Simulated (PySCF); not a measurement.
Predicted microwave data (PBE0-D3(BJ)/def2-SVP geometry optimisation, gas phase (PySCF)) for one isomer of C7H10F2O:

- Rotational constants: A = 2245, B = 1157, C = 921.6 MHz
- Dipole components: |μa| = 1.75 D, |μb| = 1.33 D, |μc| = 1.39 D
- Inertial defect: -113.65 u·Å²
- κ: -0.64

Question: Which candidate fits, each taken in the one conformer that was computed?
A. `[F:1][CH2:2][C@@H:3]1[CH2:4][C@H:5]2[CH2:6][CH2:7][C@:8]1([F:9])[O:10]2` with F1–C2–C3–C4 -58°
B. `[CH3:1][O:2][C@@H:3]1[CH2:4][CH2:5][CH:6]=[C:7]1[CH:8]([F:9])[F:10]` with C1–O2–C3–C4 -75°, C6–C7–C8–F9 117°, O2–C3–C4–C5 -139°, C3–C4–C5–C6 20°, C4–C5–C6–C7 -13°, O2–C3–C7–C6 136°
C. `[F:1][CH:2]([F:3])[O:4][CH2:5][CH2:6][CH:7]=[C:8]1[CH2:9][CH2:10]1` with F1–C2–O4–C5 -80°, C2–O4–C5–C6 81°, O4–C5–C6–C7 179°, C5–C6–C7–C8 -118°

Answer: A. It is FC[C@@H]1C[C@H]2CC[C@]1(F)O2, an asymmetric top, point group C1. The candidates at the same level (rigid rotor, commonest isotopes):

| SMILES | A (MHz) | B (MHz) | C (MHz) | μa (D) | μb (D) | μc (D) | Δ (u·Å²) | point group | rotor |
| --- | --- | --- | --- | --- | --- | --- | --- | --- | --- |
| CO[C@@H]1CCC=C1C(F)F | 1709 | 1082 | 732.4 | 2.76 | 0.95 | 0.11 | -72.67 | C1 | asymmetric top |
| FC(F)OCCC=C1CC1 | 4692 | 423.2 | 415.8 | 2.37 | 0.52 | 1.67 | -86.40 | C1 | near-prolate asymmetric top |
| FC[C@@H]1C[C@H]2CC[C@]1(F)O2 | 2245 | 1157 | 921.6 | 1.75 | 1.33 | 1.39 | -113.65 | C1 | asymmetric top |

`CO[C@@H]1CCC=C1C(F)F` has A 24 % too low; `FC(F)OCCC=C1CC1` has A 109 % too high. No structure here is proved a minimum.

Run times: 3 timed runs behind this (PBE0-D3(BJ)/def2-SVP geometry optimisation; inputs of 20 atoms) took 2.9 to 6.1 min of wall time each, on one thread of Arm Neoverse V1 (where recorded). Some hosts were shared with other jobs.
